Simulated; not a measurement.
`N[SiH](F)[CH2][AlH2]` + H₂ → `F[SiH2][CH2][AlH2]` + NH₃  (hydrogenolysis of the Si–N bond)

Isolated molecules relaxed with PBE0-D4/def2-TZVP; ΔE leaves out vibrations. CCSD(T)/CBS is the MP2 limit (def2-TZVPP, def2-QZVPP) plus CCSD(T) − MP2 in def2-TZVPP, frozen cores. This one scheme is used for every species. Functionals use def2-TZVPP. B3LYP here is the variant with VWN-RPA as its local correlation; programs differ in this. Each species was taken in one conformer, which may not be the lowest. Close contacts that the SMILES don't draw, and that count in the energies: Al···F 2.03 Å in `N[SiH](F)[CH2][AlH2]`.

```tsv
level	ΔE (kcal/mol)	difference from CCSD(T)/CBS
PBE-D4	18.0	0.1
r2SCAN-D4	19.8	1.9
PBE0-D4	17.6	-0.3
B3LYP-D4	17.4	-0.5
ωB97X-V	18.0	0.1
ωB97M-V	19.3	1.4
B2PLYP	16.5	-1.4
PBE	16.3	-1.6
r2SCAN	19.4	1.5
PBE0	16.2	-1.7
B3LYP	14.8	-3.1
HF/def2-TZVPP	11.2	-6.7
MP2/def2-TZVPP	18.8	0.9
SCS-MP2/def2-TZVPP	16.9	-1.0
CCSD/def2-TZVPP	16.0	-1.9
CCSD(T)/def2-TZVPP	17.2	-0.7
HF/def2-QZVPP	11.3	-6.6
MP2/def2-QZVPP	19.2	1.3
SCS-MP2/def2-QZVPP	17.3	-0.6
HF/CBS(def2)	11.4	-6.5
MP2/CBS(def2)	19.4	1.5
CCSD/CBS(def2)	16.6	-1.3
CCSD(T)/CBS	17.9	0
```

Largest T1 diagnostic among the species: 0.011.

The D4 term adds +2.6 kcal/mol with B3LYP and +1.4 kcal/mol with PBE0; it sums over pairs of atoms, weighted by their polarisabilities, and B3LYP, whose exchange is more repulsive, gets the larger term. In def2-TZVPP, CCSD(T) changes the Hartree–Fock value by +6.0 kcal/mol (the triples alone add +1.2 kcal/mol) and MP2 changes it by +7.6 kcal/mol.

CCSD(T)/CBS has its own doubt, a few kJ/mol and more with outer-core shells, so smaller differences from it don't rank the levels.

Wall times of runs on species here (2 to 12 atoms): PBE0-D4/def2-TZVPP single point (4 runs), 0.05 to 4.3 s each on 2 to 4 threads; r2SCAN-D4/def2-TZVPP single point (4 runs), 0.2 to 8 s each on 2 to 4 threads; CCSD(T)/def2-QZVPP single point (2 runs), 0.15 to 10 s each on 2 threads; CCSD(T)/def2-TZVPP single point (4 runs), 0.1 s to 1.9 min each on 2 to 4 threads. They ran on various AMD EPYC and Arm Neoverse processors (where recorded). Some hosts were shared with other jobs. The program was a development build.
